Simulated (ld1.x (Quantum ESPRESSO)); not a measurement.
**Plane-wave convergence, PAW potential for antimony (Sb)**

Sb, PAW, made with ld1.x (Quantum ESPRESSO) 7.5 (BLYP, scalar-relativistic). Core [Kr] 4d10, reference 5s2 5p3. Waves: 5s (bound): rcut 1.90, rcutus 2.15 bohr; 5s channel at -0.25 Ry: rcut 1.90, rcutus 2.15 bohr; 5p (bound): rcut 2.25, rcutus 2.50 bohr; 5p channel at 0.05 Ry: rcut 2.25, rcutus 2.50 bohr; 5d channel at 0.3 Ry: rcut 1.85, rcutus 2.00 bohr. Local part: all-electron potential smoothed inside 1.85 bohr (lloc = -1). Core correction: Bessel-smoothed model core, default radius (core density twice the valence density). Augmentation charge: PSQ, radius 2.10 bohr.

The pseudo-atom Hamiltonian at the reference potential is diagonalised in spherical Bessel functions j_l(qr) that vanish at 20 bohr, with q² up to the cutoff. All-electron valence levels (Ry): 5s -0.9357, 5p -0.3448.

Q: How do the lowest levels (Ry) of each channel move with the cutoff, and are there ghosts?

A:

| cutoff (Ry) | s #1 | p #1 | p #2 | d #1 | f #1 | Σ f·Δε (mRy) |
| --- | --- | --- | --- | --- | --- | --- |
| 8 | -0.9354 | -0.3440 | 0.0176 | 0.0466 | 0.1024 | 3.0 |
| 10 | -0.9355 | -0.3445 | 0.0176 | 0.0464 | 0.1024 | 1.3 |
| 12 | -0.9355 | -0.3447 | 0.0176 | 0.0462 | 0.1024 | 0.7 |
| 15 | -0.9356 | -0.3448 | 0.0176 | 0.0461 | 0.1024 | 0.4 |
| 18 | -0.9356 | -0.3448 | 0.0176 | 0.0460 | 0.1024 | 0.2 |
| 400 | -0.9357 | -0.3448 | 0.0176 | 0.0460 | 0.1024 | 0.0 |

Result: no extra level below or beside the all-electron valence levels (s, p, d, f tested); 10 mRy is reached at 6 Ry and 1 mRy at 12 Ry.

Test run stopped at test 3 of 7 (negative rho).

Run time: the calculation behind this took 0.99 s (wall time) on one thread (processor not recorded).
